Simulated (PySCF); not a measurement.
Compound: CH7AsFGa.
SMILES: `F[CH2][GaH2-][AsH3+]`

Vertical excitations from PySCF (density fitting, frozen core in the response, grid level 2 and gas phase unless stated; continuum runs use non-equilibrium linear response for the excitations) on a GFN2-xTB geometry. Reference run:

| settings | S1, eV (f) | S2, eV (f) | S3, eV (f) | S4, eV (f) | S5, eV (f) | S6, eV (f) | T1, eV (Tamm–Dancoff) | mean α (au) |
| --- | --- | --- | --- | --- | --- | --- | --- | --- |
| PBE0/def2-SVPD, full TDDFT, 6 singlets | 5.51 (0.005) | 5.98 (0.010) | 6.33 (0.021) | 6.47 (0.019) | 6.73 (0.003) | 6.94 (0.023) | 5.12 | 81.0 |

Task: What do these settings give: PBE0/def2-TZVPP, full TDDFT, 12 singlets?

Result: 
```json
{"settings": "PBE0/def2-TZVPP, full TDDFT, 12 singlets", "S1, eV (f)": "5.52 (0.004)", "S2, eV (f)": "6.06 (0.007)", "S3, eV (f)": "6.33 (0.031)", "S4, eV (f)": "6.59 (0.010)", "S5, eV (f)": "6.81 (0.002)", "S6, eV (f)": "7.15 (0.030)", "T1, eV (Tamm–Dancoff)": "5.12", "mean α (au)": "77.7"}
```

S1 moves by +0.01 eV. States are counted by energy in each run and needn't keep their character from row to row.

Task: Give the leading configurations of S1 (H = HOMO, L = LUMO) and the HOMO–LUMO gap of each run.

Result: 
| settings | S1 configurations (weight) | S1 (eV) | orbital gap (eV) | S1 − gap (eV) |
| --- | --- | --- | --- | --- |
| PBE0/def2-SVPD, full TDDFT, 6 singlets | H→L 0.98 | 5.51 | 6.77 | -1.26 |
| PBE0/def2-TZVPP, full TDDFT, 12 singlets | H→L 0.98 | 5.52 | 6.82 | -1.30 |

 Relativistic effects, spin–orbit coupling among them, are left out although an element past zinc is present.

The values belong to the conformer `[F:1][CH2:2][GaH2-:3][AsH3+:4]`: F1–C2–Ga3–As4 -34°.

Wall times with 11 atoms in the input: TDDFT PBE0/def2-SVPD, 24 s; TDDFT PBE0/def2-TZVPP, 43 s. They ran on one thread of Intel Xeon Platinum 8488C. The times give a sense of scale, and aren't a controlled comparison. The hosts were shared, so the times are rough.
